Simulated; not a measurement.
The nuclear charge of neutral flerovium is varied continuously with 114 electrons held in [Rn] 5f14 6d10 7s2 7p2 (a fixed model configuration). All-electron calculation, Dirac Kohn-Sham, BLYP, spin-unpolarised, spherical densities, finite nucleus; open shells are shared between the two j in proportion to 2j + 1; Fermi nuclear charge, rms radius 6.1 fm (estimated from 0.836 A^(1/3) + 0.57 fm). Program: a radial shooting solver on a logarithmic mesh with Libxc functionals. By the Hellmann-Feynman theorem dE/dZ = E(electron-nucleus)/Z, the electronic potential at the nucleus (averaged over a nucleus of fixed radius).

| Z | E (hartree) | E(electron-nucleus)/Z (hartree) | HOMO | e(HOMO) (eV) | <r> HOMO (bohr) |
|---|---|---|---|---|---|
| 113.8 | -49504.3036 | -1215.56 | 7p3/2 | -1.374 | 4.318 |
| 114 | -49747.9240 | -1220.64 | 7p3/2 | -2.495 | 4.015 |
| 114.2 | -49992.5629 | -1225.75 | 7p3/2 | -3.729 | 3.791 |
| 114.4 | -50238.2260 | -1230.89 | 7p3/2 | -5.056 | 3.615 |
| 114.6 | -50484.9191 | -1236.05 | 7p3/2 | -6.463 | 3.471 |
| 114.8 | -50732.6482 | -1241.25 | 7p3/2 | -7.942 | 3.348 |
| 115 | -50981.4194 | -1246.47 | 7p3/2 | -9.487 | 3.242 |

The central difference of E at Z = 114 is -1220.648 hartree, to compare with the third column; the second derivative is -25.5 hartree.

Run times: 7 timed runs behind this took 0.28 to 0.29 s of wall time each (median 0.29 s), on one thread (processor not recorded).
